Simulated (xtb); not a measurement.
C6H13Te, charge +3, singlet, at a GFN2-xTB geometry of the parent state (a state made from the parent by changing its charge). The geometry was not relaxed for this charge. The HOMO–LUMO gap is only 0.02 eV, and electronic smearing leaves 1.20 and 0.81 electrons in the two frontier orbitals, so this is not a clean closed-shell singlet, and the ground-state spin is uncertain.

xtb was given this input:
```
$ xtb mol.xyz --gfn 1 --chrg 3 --uhf 0 --json

# file mol.xyz
20

C      1.65639927    -0.53950769    -1.06783427
C      2.01394217    -0.05564950     0.26002479
C      2.10320136    -0.95431061     1.44412771
Te     0.00312691     0.71160316    -0.37816026
C     -1.28741786    -0.94130866     0.39620253
C     -2.38415573    -1.20052357    -0.62075328
C     -1.82321391    -0.55754762     1.76256507
H      2.15713763    -0.11494546    -1.92805634
H      1.38223245    -1.58180518    -1.17568321
H      2.67604522     0.80429317     0.29694005
H      1.42988114    -1.80531822     1.38046159
H      1.92974543    -0.41480070     2.37335472
H      3.12339219    -1.34075194     1.48592398
H     -0.61999619    -1.80549726     0.46508670
H     -2.98865258    -2.04043820    -0.28176385
H     -1.97539430    -1.45265812    -1.59918386
H     -3.04175095    -0.33888692    -0.72362284
H     -1.02017358    -0.36512794     2.47316404
H     -2.42666138    -1.37731673     2.14916644
H     -2.46093639     0.32297557     1.70255057
```

**Question.** What is the computed total energy (xtb with GFN1-xTB)?

**Answer.** -21.3935 Eh

**Question.** What is the computed partial charges in atom order (GFN1-xTB)?

**Answer.** C1 0.05, C2 0.10, C3 -0.05, Te4 0.60, C5 0.05, C6 -0.04, C7 -0.06, H8 0.21, H9 0.14, H10 0.19, H11 0.11, H12 0.18, H13 0.25, H14 0.15, H15 0.25, H16 0.14, H17 0.19, H18 0.12, H19 0.23, H20 0.19
